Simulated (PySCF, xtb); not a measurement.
Ga(H)2(NMe2) (C₂H₈GaN), SMILES C[N](C)[GaH2].

Harmonic wavenumbers (cm⁻¹) from GFN2-xTB run with xtb at its own minimum, in rising order: 168, 168, 213, 267, 269, 294, 394, 431, 509, 667, 959, 1046, 1088, 1118, 1182, 1236, 1403, 1409, 1460, 1464, 1493, 1499, 1674, 1715, 2876, 2877, 2901, 2908, 2921, 2921.

Question: What does PySCF with PBE-D3(BJ)/def2-SVP give at its own minimum? (The exact figures need the calculation; the answer reports its results.)

Answer: 187, 230, 239, 296, 296, 317, 497, 541, 558, 691, 992, 1048, 1072, 1119, 1209, 1248, 1377, 1396, 1400, 1404, 1424, 1447, 1928, 1943, 2889, 2895, 2936, 2946, 3051, 3051. Paired by order, the mean absolute difference is 56 cm⁻¹ and the zero-point energies are 56.5 and 58.1 kcal/mol.
